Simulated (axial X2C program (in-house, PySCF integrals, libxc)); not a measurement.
# Ionising LiRa

Computed with an in-house relativistic program for diatomic molecules, spin-free (one-electron X2C) or two-component (2c: spin–orbit coupling with atomic mean-field Coulomb and Gaunt terms, which also bring small scalar terms), in Dyall basis sets with cores contracted in-house; open shells are unrestricted.

Basis sets: Li dyall-cv3z, Ra dyall-cv3z.

```tsv
Hamiltonian	level	LiRa state	Re (Å)	ωe (cm⁻¹)	De (eV)
spin-free	HF	M_S = 1/2, Λ = 0	4.294	88.1	0.03
spin-free	r2SCAN	M_S = 1/2, Λ = 0	3.903	155.7	0.38
spin-free	PBE0	M_S = 1/2, Λ = 0	3.885	155.8	0.30
2c	HF	Ω = 1/2	4.270	91.6	0.05
2c	r2SCAN	Ω = 1/2	3.886	157.3	0.38
2c	PBE0	Ω = 1/2	3.863	158.2	0.31
```

Adiabatic ionisation energy (minimum to minimum, no zero-point term) and constants of LiRa⁺:

```csv
Hamiltonian,level,LiRa⁺ state,IE (eV),Re (Å),ωe (cm⁻¹),De (eV),fragments
spin-free,HF,"M_S = 0, Λ = 0",3.89,3.748,211.6,0.47,Ra+ + Li
spin-free,r2SCAN,"M_S = 0, Λ = 0",4.23,3.653,218.4,1.13,Ra+ + Li
spin-free,PBE0,"M_S = 0, Λ = 0",4.24,3.626,221.1,1.25,Ra+ + Li
2c,HF,Ω = 0,3.91,3.741,212.3,0.48,Ra+ + Li
2c,r2SCAN,Ω = 0,4.24,3.647,218.9,1.14,Ra+ + Li
2c,PBE0,Ω = 0,4.25,3.619,221.8,1.26,Ra+ + Li
```

(1) Add the zero-point terms to the ionisation energy at PBE0, 2c, and say whether the electron removed was bonding.

(2) Close the cycle De(LiRa⁺) + IE(LiRa) = De(LiRa) + IE(Ra) to find the atomic ionisation energy at PBE0, 2c.

Each entry is the lowest single determinant of a limited PBE0 search at one distance. De goes to single-determinant-based atoms at the same level (for ions the charge split of lowest energy) and is withheld (n/a) where an atom does not fit its ground term or J level. Main or longest-lived isotopes. One determinant is a doubtful description, or other states lie close, for LiRa; these need not be ground states, and all values refer to the states named.

Results:

(1) IE0 = IE + (ωe⁺ − ωe)/2 = 4.25 + (0.004) = 4.25 eV. Re changes by -0.244 Å, so the bond shortens, as on loss of an antibonding or a polarising non-bonding electron.

(2) IE(Ra) = 1.26 + 4.25 − 0.31 = 5.20 eV, for the determinants used.

Time and hardware: 12 timed runs behind this (inputs of 2 atoms) needed 2.3 to 20 s of wall time each (median 6.6 s), on one thread of AMD EPYC 7B13 (Zen 3) or Arm Neoverse V1. The hosts were shared, so the times are rough.
